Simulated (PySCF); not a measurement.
Work out the structure from these simulated measurements.

Formula: C8H11NO.

| Quantity | Value |
| --- | --- |
| 13C NMR | chemical shifts (computed TMS as zero) by class: 152.0 (1 C), 147.2 (1 C), 142.3 (1 C), 126.0 (1 C), 120.3 (1 C), 110.4 (1 C), 54.2 (1 C), 15.5 (1 C) ppm [GIAO PBE0/pcSseg-1] |
| NMR, other nuclei | isotropic shieldings of nuclei other than C and H, by class: 180 (1 N), 60 (1 O) ppm [GIAO PBE0/pcSseg-1] |
| Dipole | 1.67 D [PBE0/pcSseg-1] |
| Rotational structure | rotational constants A, B, C: 4.166, 0.647, 0.615 GHz [GFN2-xTB] |
| 1H NMR | chemical shifts (computed TMS as zero) by class: 7.30 (1 H), 6.98 (1 H), 6.60 (1 H), 6.18 (1 H), 5.51 (1 H), 5.48 (1 H), 3.73 (1 H), 2.13 (1 H), 1.30 (3 H) ppm [GIAO PBE0/pcSseg-1] |

Electronic properties: PySCF, gas phase, density fitting. Levels stand in brackets. Isolated species at its GFN2-xTB geometry (one conformer only). NMR classes are plain means over equivalent atoms (diastereotopic ones count apart unless rotation or inversion swaps them), as if these changed places fast.

**Question.** Propose a structure and show how it fits.

**Answer.** Numbering: `[CH2:1]=[CH:2][C@@H:3]([CH3:4])[NH:5][c:6]1[cH:7][cH:8][o:9][cH:10]1`. Its formula, C8H11NO, gives 4 degrees of unsaturation: 1 ring and 3 π bonds in the structure found (Kekulé form). 8 carbons fall into 8 classes; from least to most shielded: alkene CH carbon [C2] (152.0 ppm), aromatic CH next to a ring oxygen [C8] (147.2 ppm), aromatic carbon bearing nitrogen [C6] (142.3 ppm), aromatic CH next to a ring oxygen [C10] (126.0 ppm), terminal =CH2 carbon [C1] (120.3 ppm), aromatic CH carbon [C7] (110.4 ppm), chain sp3 carbon bound to nitrogen [C3] (54.2 ppm), methyl carbon [C4] (15.5 ppm). Hydrogen classes from least to most shielded: 1 H on an aromatic CH next to a ring oxygen, C8 (7.30 ppm), 1 H on an aromatic CH next to a ring oxygen, C10 (6.98 ppm), 1 H on an alkene CH carbon, C2 (6.60 ppm), 1 H on an aromatic CH carbon, C7 (6.18 ppm), 1 H on a terminal =CH2 carbon, C1 (5.51 ppm), 1 H on a terminal =CH2 carbon, C1 (5.48 ppm), 1 H on an sp3 carbon bound to nitrogen, C3 (3.73 ppm), 1 H on an aniline-type nitrogen, N5 (2.13 ppm), 3 H on a methyl carbon, C4 (1.30 ppm, a mean of values up to 1.6 ppm apart in this geometry). The other shieldings belong to: 180 ppm, aniline-type nitrogen [N5]; 60 ppm, furan-type oxygen [O9]. The optimised geometry has point group C1 and is an asymmetric top. Structure: `C=C[C@@H](C)Nc1ccoc1`. Computed isomers that give other values at the same levels: `CCCc1cc[n+]([O-])cc1` (13C chemical shifts (computed TMS as zero) by class: 144.0 (2 C), 141.1 (1 C), 132.2 (2 C), 42.7 (1 C), 34.2 (1 C), 17.6 (1 C) ppm); `CC1=CCC=C(C(N)=O)C1` (13C chemical shifts (computed TMS as zero) by class: 167.1 (1 C), 144.6 (1 C), 137.4 (1 C), 131.4 (1 C), 125.8 (1 C), 33.1 (1 C), 32.7 (1 C), 27.0 (1 C) ppm); `COc1cccc(CN)c1` (13C chemical shifts (computed TMS as zero) by class: 167.7 (1 C), 155.0 (1 C), 135.7 (1 C), 123.9 (1 C), 121.7 (1 C), 110.2 (1 C), 55.7 (1 C), 54.3 (1 C) ppm). The assignments are read from this structure; whether some other isomer fits the data as well wasn't checked. The mirror image fits equally.

Conformer computed: `[CH2:1]=[CH:2][C@@H:3]([CH3:4])[NH:5][c:6]1[cH:7][cH:8][o:9][cH:10]1`: C1–C2–C3–C4 7°, C2–C3–N5–C6 165°, C3–N5–C6–C7 159°.

Time and hardware: 4 timed runs behind this (PBE0/pcSseg-1 NMR shielding; inputs of 21 atoms) took 46 to 92 s of wall time each, on one thread of Arm Neoverse N1 or Arm Neoverse V1 (where recorded). Some hosts were shared, so the times are rough.
